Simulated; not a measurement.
All-electron atom: Am I in [Rn] 5f7 7s2 (the NIST ground configuration).

Method: Dirac Kohn-Sham, SOGGA, spin-unpolarised, spherical densities, point nucleus; open shells fill j = l - 1/2 first; computed with a radial shooting solver on a logarithmic mesh with Libxc functionals.

Energy parts (eV):
total: -830299.16
kinetic: 1038538.34
electron-nucleus: -2163598.79
Hartree: 308378.50
exchange-correlation: -13617.22

Orbitals (lengths in bohr, moments of r in powers of bohr; <r^-3> diverges for s and p1/2):
orbital,occ.,eigenvalue (eV),<1/r>,<r^-3>,<r^4>
1s1/2,2,-125295.8,130.7,-,1.643e-07
2s1/2,2,-23685.80,33.24,-,0.00002194
2p1/2,2,-22855.77,33.09,-,0.00001244
2p3/2,4,-18359.00,23.65,39720,0.00002485
3s1/2,2,-6038.171,12.03,-,0.0007797
3p1/2,2,-5662.258,11.92,-,0.0006582
3p3/2,4,-4617.305,9.414,9989,0.001088
3d3/2,4,-4032.338,9.319,1784,0.0006827
3d5/2,6,-3824.390,8.833,1347,0.0007868
4s1/2,2,-1565.232,5.160,-,0.01557
4p1/2,2,-1394.584,5.042,-,0.01575
4p3/2,4,-1117.640,4.182,2683,0.02476
4d3/2,4,-849.1067,4.006,452.8,0.02548
4d5/2,6,-798.7704,3.835,332.2,0.02881
4f5/2,6,-445.1881,3.581,83.69,0.02903
4f7/2,8,-431.7095,3.516,77.99,0.03079
5s1/2,2,-350.6444,2.312,-,0.2699
5p1/2,2,-282.8505,2.197,-,0.3200
5p3/2,4,-214.6793,1.874,657.0,0.5098
5d3/2,4,-116.0188,1.652,92.88,0.8384
5d5/2,6,-105.8949,1.585,66.99,0.9642
6s1/2,2,-50.2795,0.9630,-,6.759
6p1/2,2,-30.7356,0.8478,-,11.36
6p3/2,4,-20.1767,0.7059,95.05,22.14
7s1/2,2,-3.8072,0.3068,-,567.9
5f5/2,6,-2.7000,1.017,7.529,16.39
5f7/2,1,-1.5652,0.9781,6.677,24.72

The highest occupied level is 5f7/2 at -1.565 eV. For comparison, the ionisation energy in NIST's Atomic Spectra Database is 5.974 eV (measured). In exact Kohn-Sham theory the highest level is minus the ionisation energy, but local and semilocal functionals leave it too shallow, through self-interaction and a potential that decays too fast; potentials with the right tail come closer. Summed over all electrons, <r^2> = 96.14 bohr^2, which gives a Langevin (diamagnetic) susceptibility term of -76.1 x 10^-6 cm^3/mol. The density falls to 0.001 e/bohr^3 at r = 5.19 bohr.

Beside tabulated values, note that spin-unpolarised runs miss the spin-polarisation part of the exchange energy of open shells.

Time and hardware: the run behind this took 0.22 s (wall time) on one thread (processor not recorded).
